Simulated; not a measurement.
`OC(O)(F)Cl` and `[OH][Sn]([OH])([F])[Cl]` differ in one element.

PBE0-D4/def2-TZVP geometries, multiplicity 1. Each molecule was computed in one conformer, which needn't be the lowest.

Elements past krypton have def2 core potentials.

```tsv
property	`OC(O)(F)Cl`
HOMO–LUMO gap (PBE/def2-TZVPP) / eV	6.68
ideal-gas entropy at 298 K and 1 bar (rigid rotor, harmonic PBE0-D4/def2-TZVP) / J/(mol·K)	307
HOMO–LUMO gap (ωB97M-V/def2-TZVPP) / eV	13.45
HOMO energy (PBE/def2-TZVPP) / eV	-7.41
HOMO–LUMO gap (PBE0/def2-TZVPP) / eV	9.44
LUMO energy (PBE0/def2-TZVPP) / eV	0.39
```

Question: Give the same properties after the change, and the shifts. (Best estimate.)

Answer: Computed: 
```json
{"property": "HOMO–LUMO gap (PBE/def2-TZVPP) / eV", "`[OH][Sn]([OH])([F])[Cl]`": "4.61", "shift": "-2.07"}
{"property": "ideal-gas entropy at 298 K and 1 bar (rigid rotor, harmonic PBE0-D4/def2-TZVP) / J/(mol·K)", "`[OH][Sn]([OH])([F])[Cl]`": "381", "shift": "74"}
{"property": "HOMO–LUMO gap (ωB97M-V/def2-TZVPP) / eV", "`[OH][Sn]([OH])([F])[Cl]`": "11.72", "shift": "-1.73"}
{"property": "HOMO energy (PBE/def2-TZVPP) / eV", "`[OH][Sn]([OH])([F])[Cl]`": "-7.99", "shift": "-0.58"}
{"property": "HOMO–LUMO gap (PBE0/def2-TZVPP) / eV", "`[OH][Sn]([OH])([F])[Cl]`": "7.31", "shift": "-2.13"}
{"property": "LUMO energy (PBE0/def2-TZVPP) / eV", "`[OH][Sn]([OH])([F])[Cl]`": "-2.41", "shift": "-2.80"}
```

With PBE0 the HOMO falls by 0.68 eV and the LUMO falls by 2.80 eV, so the gap narrows by about 2.12 eV. PBE moves the HOMO by -0.58 eV and ωB97M-V by -0.67 eV.

Positive LUMOs are unbound, so they and the gaps depend on the basis.

Wall-clock times of runs on species here (7 atoms): PBE0-D4/def2-TZVPP single point (2 runs), 2.4 to 3.4 s each; B97M-V/def2-TZVPP single point (2 runs), 6.5 to 9 s each; wB97M-V/def2-TZVPP single point (2 runs), 8.5 to 12 s each; PBE0-D4/def2-TZVP relaxation (2 runs), 30 to 31 s each; PBE0-D4/def2-TZVP vibrational analysis (2 runs), 88 s to 1.9 min each. They ran on 2 to 4 threads of Arm Neoverse V1 or Arm Neoverse V2. The hosts were shared with other jobs. The program was a development build.
